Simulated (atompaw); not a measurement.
# Pseudopotential generation for Ag: PAW (atompaw), PBE, scalar-relativistic.

atompaw 4.2.0.5 was run on this input:

```
Ag 47
GGA-PBE scalarrelativistic loggrid 1500 logderivrange -3 5 201
5 5 4 0 0 0
5 0 0
5 1 1
0 0 0
c
c
c
c
v
c
c
c
v
c
v
2
3.00 2.80 2.00 2.30
y
2.95
n
y
3.55
n
y
1.3
n
custom polynom2 7 10 vanderbiltortho sinc
3 -0.5 ultrasoft
3.00
2.15
3.00
3.00
2.10
2.10
PWSCFOUT
UPFDX 0.0125d0 UPFXMIN -7.d0 UPFZMESH 47.d0
END
```

Command:

```bash
atompaw < Ag.input > Ag.log
```

Resulting log (summary file):

```
Completed calculations for Ag (AE)

 Exchange-correlation type: GGA, Perdew-Burke-Ernzerhof

 Radial integration grid is logarithmic
 r0 =   1.8425370E-04 h =   8.6599239E-03   n =      1500 rmax =   8.0000000E+01

 Scalar relativistic calculation

 AEatom converged in  33 iterations
   nz     =  47.00
   delta  =       5.223733982500E-16

 All Electron Orbital energies:
  n  l      occupancy      energy
  1  0      2.0000000E+00 -1.8619000E+03
  2  0      2.0000000E+00 -2.7425708E+02
  3  0      2.0000000E+00 -5.0396095E+01
  4  0      2.0000000E+00 -7.1347215E+00
  5  0      0.0000000E+00 -4.2305415E-01
  2  1      6.0000000E+00 -2.4601065E+02
  3  1      6.0000000E+00 -4.1118755E+01
  4  1      6.0000000E+00 -4.4543932E+00
  5  1      1.0000000E+00 -1.2425329E-01
  3  2      1.0000000E+01 -2.6490938E+01
  4  2      1.0000000E+01 -6.9328904E-01

 Total energy
   Total                    :   -10631.78558861225611

 ---
 Completed calculations for Ag (SC)

 Exchange-correlation type: GGA, Perdew-Burke-Ernzerhof

 Radial integration grid is logarithmic
 r0 =   1.8425370E-04 h =   8.6599239E-03   n =      1500 rmax =   8.0000000E+01

 Scalar relativistic calculation

 SCatom converged in   5 iterations
   nz     =  47.00
   delta  =       9.216729504105E-16

 Valence Electron Orbital energies:
  n  l      occupancy      energy
   5  0      0.0000000E+00 -4.2305415E-01
   5  1      1.0000000E+00 -1.2425329E-01
   4  2      1.0000000E+01 -6.9328904E-01

 Total energy
   Total                    :   -10631.78558862571845
   Valence                  :     -354.87026753618272

 PAW parameters:
       lmax =            2
         rc =    3.0037348071177075
        irc =         1121
   rc_shape =    2.8026703488324443
    rc_vloc =    2.0167149645268041
    rc_core =    2.3164608741343140
   Vloc: Non norm-conserving form with l= 3;e=  -5.0000E-01
   Projector type: improved polynomial pseudization + Vanderbilt ortho.
   Sinc^2 compensation charge shape zeroed at   2.8027E+00

 Number of basis functions     6
 No.   n  nodes  l      Energy         Cp coeff         Occ
  1    5    4    0   -0.4230541E+00  0.5020976E+02  0.0000000E+00
  2  999    5    0    0.2950000E+01  0.6142135E+01  0.0000000E+00
  3    5    3    1   -0.1242533E+00  0.4068846E+01  0.1000000E+01
  4  999    4    1    0.3550000E+01  0.6653082E+00  0.0000000E+00
  5    4    1    2   -0.6932890E+00 -0.3194858E+01  0.1000000E+02
  6  999    2    2    0.1300000E+01 -0.2370781E+02  0.0000000E+00

 Eigenvalues of overlap operator (in the basis of projectors):
    1        4.30697327E-01
    2        3.19541252E+00
    3        5.10272906E+00
    4        1.06831471E+02
    5        1.62584807E+02
    6        3.19996160E+03

 Orbital leakage outside PAW augmentation regions
   orb  is_core?  %out_of_sphere
   1 0    T           0.00
   2 0    T           0.00
   3 0    T           0.00
   4 0    T           0.00
   5 0    F          44.63
   2 1    T           0.00
   3 1    T           0.00
   4 1    T           0.03
   5 1    F          80.04
   3 2    T           0.00
   4 2    F           2.93

 Summary of PAW energies
   Total valence energy     :   -354.87027013615563
   Smooth energy            :     10.45411403855030
   One center               :   -365.32438417470593
   Smooth kinetic           :     20.74031464238281
   Vloc energy              :     -7.17764550892736
   Smooth exch-corr         :     -5.03736371158557
   One-center xc            :   -293.00417398036711
```

Note: ghost state, extra bound levels that the all-electron valence spectrum of the same l lacks: s at -13.1 eV. A true bound ghost makes a file unfit for plane-wave use.

The run took about 3.4 s on one core of a shared server CPU.
